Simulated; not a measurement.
`B[SiH2]C#N` + HCl → `N#C[SiH2]Cl` + BH₃ at 700 K and 1 bar (cleavage of the Si–B bond).

Calculated with an electronic-structure code (gas phase, PBE0-D4/def2-TZVP geometries, no zero-point term in ΔE). CBS: MP2 limit from def2 TZ/QZ plus the TZ coupled-cluster correction, frozen cores. This one scheme is used for every species.

```
      species  CCSD(T)/CBS energy (Eh)  H − E (kJ/mol)  S (J/(mol·K))
 `B[SiH2]C#N`               -408.97966           183.5          416.8
          HCl               -460.38127            38.4          211.8
`N#C[SiH2]Cl`               -842.84721           124.5          384.7
          BH₃                -26.55200            96.5          225.0
```

H − E and S are ideal-gas, rigid-rotor, harmonic terms from PBE0-D4/def2-TZVP. 1 Eh = 2625.50 kJ/mol, R = 8.31446 J/(mol·K).

By hand: ΔE, ΔH, ΔS and ΔG.

ΔE = (-842.84721) + (-26.55200) − (-408.97966) − (-460.38127) = -0.03828 Eh = -100.5 kJ/mol. Δ(H − E) = 124.5 + 96.5 − 183.5 − 38.4 = -0.9, so ΔH = -101.4 kJ/mol. ΔS = 384.7 + 225.0 − 416.8 − 211.8 = -18.9 J/(mol·K). ΔG = -101.4 − 700 × (-18.9)/1000 = -88.2 kJ/mol.

By hand: the equilibrium constant, and the temperature at which ΔG would vanish if ΔH and ΔS stayed fixed.

log₁₀ K = −ΔG/(RT ln 10) = 6.6. ΔG = 0 at ΔH/ΔS = 5365 K, far beyond where these terms or the molecules hold.

ΔH outweighs TΔS. A doubt of 5 kJ/mol in ΔE shifts log₁₀ K by 0.4 here. These are equilibria of isolated gas molecules and say nothing of rates. Largest T1 diagnostic: 0.013 (customary marks: 0.02 for closed shells, 0.045 for open ones).

Wall-clock times of runs on species here (2 to 8 atoms): PBE0-D4/def2-TZVP relaxation (4 runs), 0.65 to 52 s each; PBE0-D4/def2-TZVP vibrational analysis (4 runs), 1.5 s to 2.3 min each. They ran on 2 threads of Arm Neoverse N1 (where recorded). Some hosts were shared, and the program was a development build.
